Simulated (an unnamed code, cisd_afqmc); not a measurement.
System: C2HF3, charge 0, singlet. C2HF3 (SMILES FC=C(F)F).
B3LYP-D3(BJ)/def2-TZVP minimum from the unnamed code:
```xyz
6

F      1.7095     0.7692     0.1822
C      0.9284    -0.3166     0.0722
C     -0.3821    -0.1948    -0.0416
F     -1.0399     0.9450    -0.0594
F     -1.1931    -1.2324    -0.1525
H      1.4347    -1.2680     0.0833
```

Atomisation energy term by term, kcal/mol (programs: unnamed code, cisd_afqmc). UHF or UKS for unpaired electrons; spin-orbit terms are left out. Correlated methods leave the cores frozen. Rows without X2C or -DK are non-relativistic. AFQMC/CISD: phaseless, guided by CISD from CCSD amplitudes; bars are statistical, one sigma. Outlying blocks are dropped, and bars are widened where a walk drifts. Over all cases where full CI ran beside it in this data, AFQMC minus full CI had a median of +0.1 mEh and passed +0.4 mEh in a tenth of the cases. CBS(X,Y): correlation extrapolated as X^-3, Hartree-Fock from the larger set. A bracket is a step between two methods taken in the basis named. '+ core + X2C': CCSD(T) terms for core correlation (cc-pwCVTZ) and scalar relativity (cc-pVTZ-DK). Where a partner has so few electrons that a lower coupled-cluster level is exact, that level stands in.

| term | basis | kcal/mol |
|---|---|---|
| Hartree-Fock | cc-pVQZ | 390.78 |
| CCSD correlation | CBS(cc-pVTZ,cc-pVQZ) | 175.56 |
| (T) | CBS(cc-pVTZ,cc-pVQZ) | 16.08 |
| CCSDT(Q) - CCSD(T) | cc-pVDZ | 1.03 |
| core correlation | cc-pwCVTZ | 2.57 |
| scalar relativity | X2C, cc-pVTZ-DK | -0.87 |
| minus zero-point energy | B3LYP-D3(BJ)/def2-TZVP, harmonic | -18.36 |
| sum: D0 |  | 566.8 |

The step beyond CCSD(T) by other levels: AFQMC/CISD in cc-pVTZ 0.68 ± 0.27 kcal/mol.
